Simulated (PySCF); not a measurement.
CH9Ge2NOSi.
Cartesian coordinates in Å at the PBE0-D3(BJ)/def2-SVP level; atoms count from 1:
```xyz
15
CH9Ge2NOSi angstrom
O     -1.294    0.730   -1.160
C     -2.037    0.867   -0.213
N     -1.912    0.231    0.983
Si    -0.640   -0.955    1.393
Ge     0.949   -1.157   -0.361
Ge     2.164    0.898   -0.734
H     -2.915    1.554   -0.255
H     -2.630    0.456    1.664
H     -1.320   -2.250    1.711
H      0.009   -0.478    2.654
H      1.959   -2.218    0.152
H      0.302   -1.715   -1.636
H      2.753    1.381    0.607
H      3.339    0.644   -1.700
H      1.259    1.995   -1.309
```

All values: PBE0/pcSseg-1 and CAM-B3LYP/def2-SVPD (PySCF, non-relativistic), on one gas-phase PBE0-D3(BJ)/def2-SVP geometry that isn't relaxed in the solvent. The solvent is an IEF-PCM continuum (van der Waals radii × 1.2). Only the electrostatic response of the medium enters. Spin–orbit coupling is left out although an atom past zinc is present.

Gas phase at PBE0/pcSseg-1: HOMO -7.75 eV, LUMO -0.11 eV, dipole 3.34 D.

Q: What does the continuum do to the energy, the frontier levels and the dipole at PBE0/pcSseg-1 in chloroform and acetone?

A: 
```json
{"solvent": "chloroform", "ε": "4.711", "E(solvent) − E(gas) (kJ/mol)": "-17.24", "polarisation term (kJ/mol)": "-19.92", "distortion of the solute (kJ/mol)": "2.68", "HOMO (eV)": "-7.69", "LUMO (eV)": "0.00", "dipole (D)": "4.19"}
{"solvent": "acetone", "ε": "20.49", "E(solvent) − E(gas) (kJ/mol)": "-23.57", "polarisation term (kJ/mol)": "-28.73", "distortion of the solute (kJ/mol)": "5.16", "HOMO (eV)": "-7.70", "LUMO (eV)": "0.02", "dipole (D)": "4.53"}
```

Polarisation term: ½ Σ q·V over the induced surface charges. Distortion: the rise of the solute's own energy as its density leaves the gas-phase optimum. From chloroform to acetone the lowering changes by a factor 1.37, Onsager's factor (ε − 1)/(2ε + 1) by 1.30 and ε itself by 4.3.

Q: Which radius a makes the point-dipole formula ΔE = −[(ε − 1)/(2ε + 1)]·μ²/a³ give the value in acetone, with the gas-phase dipole?

A: μ = 1.312 au and |ΔE| = 0.00898 Eh give a = 2.36 Å; the farthest nucleus lies 3.86 Å from the centroid of the nuclei, so such a sphere wouldn't even hold the nuclei. The formula assumes a rigid point dipole at the centre of a sphere.

Q: Give the dipole vector in the frame of the coordinates (D, pointing from negative to positive charge), gas and acetone.

A: Gas (-2.18, 0.28, 2.50), solvent (-2.81, 0.30, 3.54). Its length changes by +36 % and its direction by 3°.

Q: Which Hirshfeld charges (PBE0/pcSseg-1) respond most in acetone (means over atoms taken as equivalent)?

A: 
```
atoms                         environment  gas (e)  solvent (e)  change
   O1                        amide oxygen   -0.246       -0.285  -0.039
   H8                  amide N–H hydrogen   +0.136       +0.156  +0.020
   H7                     formyl hydrogen   +0.050       +0.065  +0.015
   N3                      amide nitrogen   -0.200       -0.190  +0.010
  Si4                        SiH2 silicon   +0.285       +0.294  +0.009
  Ge5  germanium bonded to Ge, Si and 2 H   +0.139       +0.134  -0.005
```

Q: How do the nuclear quadrupole coupling constants eQVzz/h respond in acetone?

A: 
```json
{"nucleus": "17O at O1", "Q (barn)": "-0.0256", "gas (MHz)": "9.30", "solvent (MHz)": "9.06", "η gas": "0.06", "η solvent": "0.03"}
{"nucleus": "14N at N3", "Q (barn)": "0.02044", "gas (MHz)": "-3.47", "solvent (MHz)": "-3.19", "η gas": "0.42", "η solvent": "0.39"}
{"nucleus": "73Ge at Ge5", "Q (barn)": "-0.196", "gas (MHz)": "14.58", "solvent (MHz)": "11.32", "η gas": "0.70", "η solvent": "0.33"}
{"nucleus": "73Ge at Ge6", "Q (barn)": "-0.196", "gas (MHz)": "-16.85", "solvent (MHz)": "-14.16", "η gas": "0.68", "η solvent": "0.55"}
```

Gas phase at CAM-B3LYP/def2-SVPD: HOMO -8.99 eV, LUMO 0.57 eV, dipole 3.35 D.

Q: What does the continuum do to the energy, the frontier levels and the dipole at CAM-B3LYP/def2-SVPD in acetone?

A: 
```tsv
solvent	ε	E(solvent) − E(gas) (kJ/mol)	polarisation term (kJ/mol)	distortion of the solute (kJ/mol)	HOMO (eV)	LUMO (eV)	dipole (D)
acetone	20.49	-24.38	-30.49	6.11	-8.93	0.70	4.67
```

The atom shares or the degeneracy of the LUMO differ from the gas phase in acetone, so that column needn't follow one orbital.

Q: How does the static polarisability (CAM-B3LYP/def2-SVPD, frozen core, with the continuum's full static response) change?

A: 
```json
{"medium": "gas", "isotropic (au)": "118.8", "principal values (au)": "102.1, 115.1, 139.2", "⟨r²⟩ of the electrons (bohr²)": "1777.8"}
{"medium": "acetone", "isotropic (au)": "165.3", "principal values (au)": "147.5, 159.1, 189.1", "⟨r²⟩ of the electrons (bohr²)": "1776.0"}
```

The isotropic value in acetone is 1.39 times the gas-phase one; no cavity-field correction is applied. ⟨r²⟩ is taken about the centre of nuclear charge.

Wall-clock times with 15 atoms in the input: PBE0/pcSseg-1 NMR shielding (3 runs), 30 to 39 s each; TDDFT CAM-B3LYP/def2-SVPD (2 runs), 59 s to 6.1 min each. They ran on one thread of Arm Neoverse V2. The times give a sense of scale, and aren't a controlled comparison. The hosts were shared with other jobs.
